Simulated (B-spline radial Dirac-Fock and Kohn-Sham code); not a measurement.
Calculated with a B-spline atomic structure program, using relaxed Dirac-Fock hole states (ΔSCF) with Breit and QED corrections and a finite nucleus. Free atoms and ions in their tabulated ground configurations, energies from the vacuum level.

Question: Order these levels by binding energy, lowest first.
A. Mo⁴⁺ 3d3/2
B. Sc 2p3/2
C. Ac⁺ 4f7/2
D. Ru³⁺ 3p3/2
E. Tm⁵⁺ 4d3/2
F. Th⁵⁺ 5s

Answer: E (270.3 eV), A (291.5 eV), C (323.3 eV), F (356.6 eV), B (410.5 eV), D (511.4 eV).
